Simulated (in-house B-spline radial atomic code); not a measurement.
PBE hybrid excitations of the astatine ion At⁷⁺

Method: PBE hybrid with 0.8 exact exchange. Computed with an all-electron radial atomic-structure program (B-spline basis): linear response of the closed shell [Xe] 4f14 5d10 with the functional's adiabatic kernel; scalar-relativistic (spin-free one-electron X2C), finite nucleus, no spin-orbit coupling, no double excitations, S, P, D and F terms only; shells from n = 3 respond. Only terms of natural parity with L up to 3 were computed.

Spin-orbit coupling is strong here, so these LS terms don't match observed levels.

Command:
```bash
python run_td.py task.json out
```
Settings (radii: box in bohr, nucleus in fm):
```
Z                        85
electrons                78
configuration            [Xe] 4f14 5d10
hamiltonian              x2c
method                   pbeh
box_radius               12.81
exact_exchange_fraction  0.8
rms_radius               5.53912
intervals                69
```

Run time, properties included: 4.3 s on 1 thread of Intel(R) Xeon(R) 6975P-C (Granite Rapids) (shared host).

The lowest states, in the order of their Tamm-Dancoff energies; the method's threshold (minus the highest occupied level) is 132.32 eV. Labels give the largest channel, * marks a mixed state, and oscillator strengths are full-response dipole values. Semilocal kernels can invert the small singlet-triplet splittings of Rydberg terms. Energies in eV:

```
     state  full response  Tamm-Dancoff  oscillator strength
5d → 6s 3D          31.49         31.53                    -
5d → 6s 1D          32.72         32.74                    -
5d → 6p 3P          49.56         49.60                    -
5d → 6p 3F              ?             ?                    -
5d → 6p 1F          50.96         50.97                    -
5d → 6p 1P          51.72         51.80                 1.24
5d → 5f 3P              ?             ?                    -
5d → 5f 3F          67.71         67.77                    -
5d → 5f 1F          69.68         69.71                    -
5d → 6d 3S          71.45         71.49                    -
```

(1) Where does 5d → 5f 3P lie?

(2) Where does 5d → 6p 3F lie?

(3) How large is the singlet-triplet splitting of 5d → 6s (D terms) in Tamm-Dancoff?

(4) What polarisabilities and dispersion coefficient does the method give?

Answers

(1) At 65.45 eV in full response, 65.51 eV in Tamm-Dancoff.

(2) At 50.34 eV in full response, 50.37 eV in Tamm-Dancoff.

(3) 1.21 eV, from the unrounded values.

(4) Dipole 1.78 bohr³, quadrupole 2.989 bohr⁵, C6 7.218 hartree·bohr⁶ for two such species.
